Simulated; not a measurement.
Values are calculated unless marked as measured or tabulated.
The einsteinium anion Es- inside a hard spherical wall (all orbitals vanish at R), configuration held at [Rn] 5f12 7s2 and not refilled when levels cross. Level of theory: scalar-relativistic Kohn-Sham, LDA (Slater exchange, VWN5 correlation), spin-polarised, spherical densities, finite nucleus; open shells are filled with parallel spins first (spin-orbit coupling, left out, can overturn this in heavy ions); Fermi nuclear charge, rms radius 5.85 fm (estimated from 0.836 A^(1/3) + 0.57 fm) (a radial shooting solver on a logarithmic mesh with Libxc functionals). Eigenvalues in eV for spin up, with the zero of energy where the potential of the charges vanishes at infinity; a dash marks a level that is unbound or too diffuse for the functional's potential to be trusted. A positive occupied level is held by the wall or, in an anion where self-interaction has pushed it up, behind a barrier. The pressure on the wall is -dE/dV.

R (bohr)  E (hartree)  kinetic (hartree)    e(6s)    e(6p)   e(7s)   e(5f)  e(7p, empty)  e(6d, empty)  pressure (GPa)
8         -33778.2981          41031.943  -47.995  -15.110   2.468   5.574         5.714         6.349            1.15
7         -33778.2529          41032.111  -46.972  -14.133   3.515   6.587         7.535         7.588            3.03
6         -33778.1566          41032.458  -45.443  -12.699   5.396   8.114        10.751         9.491            9.19
5         -33777.9226          41033.317  -42.941  -10.412   9.238  10.658        17.133        12.739            34.7
4         -33777.2060          41036.136  -37.994   -5.908  18.852  15.872        32.141        19.479             188
3.5       -33776.2448          41040.038  -33.249   -1.381  29.759  21.084        47.985        26.268             531
3         -33774.0314          41048.899  -25.063    7.099  51.362  30.392        77.293        38.778            1750
2.5       -33768.2409          41070.933   -9.380   25.199  98.507  48.292        136.90        64.850            7000
1.5       -33680.2724          41369.657   149.67   227.68  554.74  184.77        659.89        326.09          291000

Cost: 9 timed runs behind this took 0.38 to 0.57 s of wall time each (median 0.42 s), on one thread of Arm Neoverse N1. The hosts were shared, so the times are rough.
